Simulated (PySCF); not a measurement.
**NMR problem set**

- NMR shieldings at PBE0/pcSseg-1/GIAO
- GFN2-xTB structure
- code: PySCF 2.14.0 with density-fitted response routines
- one conformer, rapidly exchanging positions averaged, in vacuum, non-relativistic

References, each an isolated molecule treated in the same way: ¹H (31.72 ppm), ¹³C (186.93 ppm) vs TMS. Splittings of carbon signals by F and P are missing where no couplings were computed. Where no couplings were computed, multiplicities follow the n + 1 count of equivalent neighbours, and m marks all less simple cases (inequivalent or close neighbours, rings, F or P nearby). Shifts are as computed. Against solution values, carbons near 30 ppm lie about +3 ppm off and those near 130 ppm about +5 ppm. Of 1211 compounds with measured shifts, 218 miss one by over three times the rms of a fit or turn the order of signals round; such compounds aren't used in these exercises. OH and NH positions are gas-phase values without hydrogen bonding to other molecules.

Question: C6H9PSi. ¹H NMR (400 MHz, computed): δ 9.09 (m, 1H), 8.31 (m, 1H), 8.18 (m, 1H), 4.63 (s, 3H), 2.93 (m, 3H). ¹³C{¹H} NMR (computed): δ 178.9 (C), 164.4 (CH), 145.9 (CH), 142.0 (CH), 136.7 (C), 27.9 (CH3). What is it?

Answer: SMILES Cc1cc([SiH3])ccp1. 6 carbon signals for 6 carbons: no two carbons are equivalent. Carbon types of the structure: 2 × C, 3 × CH, 1 × CH3, leaving 3 H on heteroatoms. δC 178.9, 136.7: substituted aromatic carbon. δC 164.4, 145.9, 142.0: aromatic CH. δH 9.09, 8.31, 8.18: hydrogen on an aromatic CH; the ring current deshields protons in the ring plane. δH 2.93: hydrogen on a methyl carbon on an aromatic ring; benzylic-type position, deshielded by the ring.

The data come from this structure; uniqueness wasn't tested.

Question: C5H11N. ¹H NMR (300 MHz, computed): δ 6.43 (m, 1H), 5.78 (m, 1H), 3.23 (d, 2H), 2.66 (s, 3H), 1.83 (d, 3H), -0.25 (br s, 1H). ¹³C{¹H} NMR (computed): δ 136.6 (CH), 134.9 (CH), 58.5 (CH2), 37.3 (CH3), 22.2 (CH3). Identify the compound.

Answer: `InChI=1S/C5H11N/c1-3-4-5-6-2/h3-4,6H,5H2,1-2H3/b4-3+`. The formula gives 1 degree of unsaturation (no ring in the answer). 5 carbon signals for 5 carbons: no two carbons are equivalent. Carbon types of the structure: 2 × CH, 1 × CH2, 2 × CH3, leaving 1 H on heteroatoms. δC 136.6, 134.9: alkene CH; as expected for a trigonal carbon in a double bond. δC 37.3: methyl carbon bonded to N; the inductive effect lowers its shielding. δH 2.66: hydrogen on a methyl carbon bonded to N; its carbon carries N, which withdraws density. δH 1.83: hydrogen on an allylic methyl carbon; allylic position.

The data come from this structure; uniqueness wasn't tested.

Cost: of two timed runs behind this (PBE0/pcSseg-1 NMR shielding; inputs of 17 atoms), the shorter took 15 s of wall time and the longer 94 s, on one thread (processor not recorded).
